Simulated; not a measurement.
Isoelectronic series with 74 electrons, each ion in its NIST ground configuration. Calculated with a radial shooting solver on a logarithmic mesh with Libxc functionals: scalar-relativistic Kohn-Sham, LDA (Slater exchange, Perdew-Wang correlation), spin-polarised, spherical densities, point nucleus; open shells are filled with parallel spins first (spin-orbit coupling, left out, can overturn this in heavy ions). Total energies (hartree) and orbital eigenvalues (Ry) (* marks an orbital that is empty in some or all of the ions):

ion,configuration,E (hartree),5d down*,6s down*,5d up,6s up*
W,[Xe] 4f14 5d4 6s2,-16133.1712,-0.24698,-0.37358,-0.39817,-0.47044
Au5+,[Xe] 4f14 5d6,-18994.9972,-5.05725,-4.10305,-5.27967,-4.25218
Po10+,[Xe] 4f14 5d6,-22152.5007,-13.07787,-10.18011,-13.35713,-10.36217
Ac15+,[Xe] 4f14 5d6,-25621.0251,-23.51462,-18.17373,-23.84374,-18.38717
Pu20+,[Xe] 4f14 5d6,-29421.0845,-36.20907,-28.03834,-36.58524,-28.28367
Es25+,[Xe] 4f14 5d6,-33579.2069,-51.09653,-39.80903,-51.51853,-40.08769
Rf30+,[Xe] 4f14 5d6,-38130.3146,-68.14742,-53.57165,-68.61482,-53.88583
Mt35+,[Xe] 4f14 5d6,-43121.9850,-87.34902,-69.46289,-87.86189,-69.81560

5d down drops below 6s down between W and Au5+. 5d up drops below 6s up between W and Au5+.

Time and hardware: 8 timed runs behind this took 0.33 to 0.35 s of wall time each (median 0.34 s), on one thread (processor not recorded).
